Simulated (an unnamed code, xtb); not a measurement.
## C4H5AlF3N: which of two structures lies lower

Structure X: a singlet given by its coordinates. Structure Y: a singlet given by its coordinates. Both are isolated molecules in the gas phase, relaxed with PBE-D3(BJ)/def2-SVP.

X (Å):

```csv
atom,x (Å),y (Å),z (Å)
C,-1.7251,-0.8792,3.5798
C,-1.5947,-1.7243,2.4205
C,0.9486,0.5269,2.5129
C,0.6612,1.3921,1.5019
Al,0.1334,-1.3655,1.4374
F,-0.4949,1.9753,1.3447
F,1.4842,1.7006,0.5386
F,-0.1477,-0.6962,-0.1041
N,-1.7175,-0.1345,4.4908
H,-2.4282,-1.5405,1.7095
H,-1.6233,-2.7951,2.7149
H,1.4022,-2.3187,1.5975
H,1.9965,0.2157,2.6264
H,0.2597,0.5001,3.3779
```

Close contacts (Å): C1–C2 1.44, C1–N9 1.18, C2–Al5 2.02, C3–C4 1.36, C3–Al5 2.32, C4–F6 1.30, C4–F7 1.30, Al5–F8 1.70, C2–H10 1.11, C2–H11 1.11, C3–H13 1.10, C3–H14 1.11, Al5–H12 1.60.

Y (Å):

```xyz
14

C    -1.0039    1.0754   -0.4004
C    -1.2281    0.4309   -1.6693
C     1.4613   -0.9585   -0.1384
C     0.9823   -2.1907    0.1848
Al    0.3086   -0.7872   -2.1519
F    -0.2023   -2.4046   -2.3108
F    -0.1528   -2.3967    0.7951
F     1.5668   -3.3142   -0.1238
N    -0.7106    1.5243    0.6469
H    -1.3478    1.1865   -2.4749
H    -2.1516   -0.1850   -1.6360
H     1.5075   -0.3016   -3.0846
H     2.4891   -0.9030   -0.5234
H     0.9984   -0.0803    0.3494
```

Close contacts (Å): C1–C2 1.44, C1–N9 1.18, C2–Al5 2.02, C3–C4 1.36, C3–Al5 2.33, C4–F7 1.31, C4–F8 1.30, Al5–F6 1.70, C2–H10 1.11, C2–H11 1.11, C3–H13 1.10, C3–H14 1.11, Al5–H12 1.59.

Question: Estimate E(Y) − E(X) at the level CCSD(T)/def2-SVP + ΔMP2/def2-TZVPP.

Answer: CCSD(T)/def2-SVP + ΔMP2/def2-TZVPP gives E(Y) − E(X) = −0.45 kJ/mol, slightly favouring structure Y, which is too small a margin to settle the true order.

Level by level:

```
                             level             geometry  E(Y) − E(X) (kJ/mol)  departure from the last row (kJ/mol)  job, with rough time for the two
               PBE-D3(BJ)/def2-SVP  PBE-D3(BJ)/def2-SVP                    0.00                                 +0.44             optimisation, 6.4 min
                       HF/def2-SVP  PBE-D3(BJ)/def2-SVP                   −0.12                                 +0.32           part of the CCSD(T) run
                      MP2/def2-SVP  PBE-D3(BJ)/def2-SVP                   −0.04                                 +0.41           part of the CCSD(T) run
                  CCSD(T)/def2-SVP  PBE-D3(BJ)/def2-SVP                   −0.07                                 +0.37                      single point
CCSD(T)/def2-SVP + ΔMP2/def2-TZVPP  PBE-D3(BJ)/def2-SVP                   −0.45                                                   single point, 6.8 min
```

The largest departure from CCSD(T)/def2-SVP + ΔMP2/def2-TZVPP is that of PBE-D3(BJ)/def2-SVP, 0.44 kJ/mol. No reliable frequencies are at hand for X or Y, so they aren't confirmed as minima. Levels run at GFN2-xTB geometries aren't shown. The last row adds to CCSD(T) the change of the MP2 difference between the two basis sets, here −0.37 kJ/mol.

The correlated steps freeze 13 core orbitals. Codes used: unnamed code, xtb 6.7.1; the last row on 2 threads of Intel(R) Xeon(R) Processor @ 2.50GHz (Skylake/Cascade Lake) on a shared host.

Wall times with 14 atoms in the input: unnamed code (10 runs), 1.1 s to 3.4 min each. They ran on 2 threads of Intel Xeon at 2.5 GHz (Skylake/Cascade Lake). The times give a sense of scale. The machines were shared with other jobs. The unnamed code was a development build.
